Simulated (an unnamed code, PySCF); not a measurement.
Process, species as SMILES: [BH3-][NH3+] [azaniumylboranuide] → [BH3-][NH2+] + H atom (the H-N bond at the site shown breaks; other sites are not compared here)
Geometries: B3LYP-D3(BJ)/def2-TZVP minima from the unnamed code.

Property: bond dissociation energy (enthalpy at 298 K, with B3LYP-D3(BJ) rigid-rotor harmonic-oscillator terms from PySCF), in kJ/mol. Correlated levels leave the core frozen unless marked. Open shells are spin-unrestricted. Spin-orbit coupling is left out. No relativistic terms. CBS marks a two-point X^-3 extrapolation of the correlation energy; Hartree-Fock from the larger set. The bracket is a focal-point correction in the basis named.

RI-MP2/CBS(aug-cc-pVTZ,aug-cc-pVQZ)+[CCSD(T)-MP2]/aug-cc-pVTZ (unnamed code) gives 401.9 kJ/mol.

Task: Another calculation gave 350.6 kJ/mol. Which level was it?
A. r2SCAN/def2-TZVPD (unnamed code)
B. revPBE/def2-TZVPD (unnamed code)
C. M06-2X/def2-TZVPD (PySCF)
D. CAM-B3LYP/def2-TZVPD (unnamed code)

Result: A, r2SCAN/def2-TZVPD (unnamed code). The others give 372.6 (CAM-B3LYP), 383.4 (M06-2X), 336.8 (revPBE) kJ/mol.
